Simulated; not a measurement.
`N[SiH](F)CO` + NH₃ → `N[SiH](N)F` + CH₃OH  (ligand exchange at the Si–C bond)

Program: an electronic-structure code. Geometries: PBE0-D4/def2-TZVP. ΔE: electronic, gas phase. CBS: MP2 limit from def2 TZ/QZ plus the TZ coupled-cluster correction, frozen cores. This one scheme is used for every species. Functionals use def2-TZVPP. Each species was taken in one conformer, which may not be the lowest.

```tsv
species	r2SCANh-D4 energy (Eh)
`N[SiH](F)CO`	-561.08075
NH₃	-56.54572
`N[SiH](N)F`	-501.95786
CH₃OH	-115.70021
```

Question: Work out ΔE.

Answer: ΔE = (-501.95786) + (-115.70021) − (-561.08075) − (-56.54572) = -0.03160 Eh = -83.0 kJ/mol. CCSD(T)/CBS gives -81.7 kJ/mol.

Largest T1 diagnostic among the species: 0.011.

From BLYP to BHLYP (50 % exact exchange), in def2-TZVPP and without D4, ΔE moves by −8.9 kJ/mol. Leaving LDA and LC-ωPBE aside and taking each functional with its dispersion term where it has one, the values, not all of them listed here, spread over 14.6 kJ/mol, from BHLYP-D4 to revPBE-D4. The D4 term adds +3.5 kJ/mol with B3LYP and +2.1 kJ/mol with PBE0; it sums over pairs of atoms, weighted by their polarisabilities, and B3LYP, whose exchange is more repulsive, gets the larger term.

B3LYP here is the variant with VWN-RPA as its local correlation; programs differ in this.

Wall times of runs on species here (4 to 11 atoms): LC-wPBE/def2-TZVPP single point (2 runs), 0.75 to 1.2 s each; PBE0-D4/def2-TZVP vibrational analysis (4 runs), 7.5 s to 1.8 min each. They ran on 2 to 4 threads of AMD EPYC 7R13 or AMD EPYC 9R45 (where recorded). Some hosts were shared, and the program was a development build.
